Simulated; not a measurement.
Results of a calculation; reference values are marked as such.
Sr I, configuration [Ar] 3d10 4p6 5s2 4f2 (not the ground configuration). Level of theory: Dirac Kohn-Sham, PBE, spin-unpolarised, spherical densities, finite nucleus; open shells fill j = l - 1/2 first; Fermi nuclear charge, rms radius 4.224 fm (a radial shooting solver on a logarithmic mesh with Libxc functionals).

X-ray form factor f0, the Fourier transform of the density (f0(0) = 38):

| sin(theta)/lambda (1/angstrom) | f0 (electrons) |
|---|---|
| 0.05 | 35.546 |
| 0.1 | 33.404 |
| 0.15 | 31.250 |
| 0.2 | 29.231 |
| 0.25 | 27.396 |
| 0.3 | 25.691 |
| 0.4 | 22.611 |
| 0.5 | 19.991 |
| 0.6 | 17.729 |
| 0.8 | 13.855 |
| 1 | 10.796 |
| 1.25 | 8.239 |
| 1.5 | 6.780 |
| 2 | 5.325 |

Time and hardware: the calculation behind this took 0.12 s of wall time on one thread (processor not recorded).
